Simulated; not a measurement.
Program: an electronic-structure code. Geometries: PBE0-D4/def2-TZVP. ΔE: electronic, gas phase. CBS: MP2 limit from def2 TZ/QZ plus the TZ coupled-cluster correction, frozen cores. This one scheme is used for every species. Functionals use def2-TZVPP. B3LYP here is the variant with VWN-RPA as its local correlation; programs differ in this. HSE06 is defined as in plane-wave codes. Scalar relativity is left out up to krypton. Each species was taken in one conformer, which may not be the lowest.

Reaction (ligand exchange at a Zn–O bond): `C[O][Zn][CH3]` + PH₃ → `[CH3][Zn][PH2]` + CH₃OH

```tsv
level	ΔE (kJ/mol)	difference from CCSD(T)/CBS
PBE-D4	-19.0	-6.0
B97M-V	-12.1	0.9
B3LYP-D4	-9.9	3.1
ωB97M-V	-14.7	-1.7
revPBE	-19.4	-6.4
r2SCANh	-15.1	-2.1
r2SCAN0	-18.1	-5.1
HSE06	-22.9	-9.9
CAM-B3LYP	-4.7	8.3
HF/def2-SVP	-5.2	7.8
CCSD/def2-SVP	2.6	15.6
CCSD(T)/def2-TZVPP	-8.9	4.1
MP2/def2-QZVPP	-10.0	3.0
SCS-MP2/def2-QZVPP	-5.3	7.7
HF/CBS(def2)	-5.9	7.1
MP2/CBS(def2)	-12.6	0.4
CCSD(T)/CBS	-13.0	0
```

Largest T1 diagnostic among the species: 0.015.

From BLYP to BHLYP (50 % exact exchange), in def2-TZVPP and without D4, ΔE moves by −5.1 kJ/mol. Leaving LDA and LC-ωPBE aside and taking each functional with its dispersion term where it has one, the values, not all of them listed here, spread over 18.2 kJ/mol, from HSE06-D4 to CAM-B3LYP-D4.

Wall-clock times of runs on species here (4 to 10 atoms): CCSD(T)/def2-SVP single point (2 runs), 0.2 to 0.55 s each on 2 threads; PBE0-D4/def2-TZVP vibrational analysis (4 runs), 8.5 s to 2.2 min each on 2 threads, plus one NVIDIA H100 GPU for one of the runs. They ran on AMD EPYC 7R13 or Arm Neoverse V1 (where recorded). Some hosts and some GPUs were shared with other jobs. The program was a development build.
